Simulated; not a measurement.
Input and output for C7H8, SMILES `C1[C@H]2[C@@H]3[C@H]2[C@@H]2[C@H]1[C@H]32`.

```yaml
crystal:
  periodic: [false, false, false]
  atoms:
    - {symbol: C, position_ang: [-0.644197, -0.413420, 1.245103]}
    - {symbol: C, position_ang: [0.666226, -0.832175, 0.633399]}
    - {symbol: C, position_ang: [0.581223, -0.808731, -0.870723]}
    - {symbol: C, position_ang: [1.279206, 0.307014, -0.139026]}
    - {symbol: C, position_ang: [0.096820, 1.243866, -0.439804]}
    - {symbol: C, position_ang: [-1.090535, 0.559868, 0.186691]}
    - {symbol: C, position_ang: [-0.601240, 0.128074, -1.171352]}
    - {symbol: H, position_ang: [-1.337291, -1.252688, 1.355548]}
    - {symbol: H, position_ang: [-0.512597, 0.065505, 2.219918]}
    - {symbol: H, position_ang: [1.319398, -1.552796, 1.109147]}
    - {symbol: H, position_ang: [0.991163, -1.569153, -1.519598]}
    - {symbol: H, position_ang: [2.327634, 0.567231, -0.118594]}
    - {symbol: H, position_ang: [0.143820, 2.297536, -0.674114]}
    - {symbol: H, position_ang: [-2.026877, 1.098763, 0.258256]}
    - {symbol: H, position_ang: [-1.192775, 0.161076, -2.074861]}
basis:
  gaussian: {orbitals: x2c-TZVPPall}
total_charge: 1
magnetization: {spin_polarized: true, initial_magnetization: 1}
hamiltonian: {xc: {name: B2GP-PLYP}}
```

```sh
$ dft run in.yaml --threads 2 --pin off --events-out ev --progress --plain --max-ram 22528MiB --backend cuda --devices 0, --max-vram 18GiB
```

Output, abridged:

```
Functional definition: B2GP-PLYP
1964 factors; integrals over basis functions are off by at most 8.2e-4 eV
mean field evaluation 1: about -7351.8298 eV, gradient 4.8e1 eV
mean field evaluation 2: about -7352.1244 eV, gradient 4.7e1 eV
mean field evaluation 4: about -7362.6672 eV, gradient 2.9e0 eV
mean field evaluation 8: about -7362.7303 eV, gradient 3.1e-1 eV
mean field evaluation 16: about -7362.7316 eV, gradient 1.0e-3 eV
mean field -7362.73159074 eV, -270.5753953208 hartree, gradient 9.9e-6 eV, S^2 0.759645; 0 other end points of the search recorded, 0 dependent functions left out
7 core orbitals not correlated: weight in the atoms' cores, before any rotation towards them, 1.000 or more for the frozen orbitals, at most 0.000 for the correlated occupied ones
reference -7362.73171643 eV, -270.5753999401 hartree; 18, 17 occupied and 304, 305 virtual orbitals, 1964 factors
second order -34.84701520 eV of doubles, -0.00000000 eV of singles
Total energy: -7375.27664190 eV, -271.0364174479 hartree
Relativity: scalar
```

Run time 4.4 s (2 threads of an AMD EPYC 7R13 on a shared host and a share of an NVIDIA H100 80 GB); peak host memory 1.6 GiB.
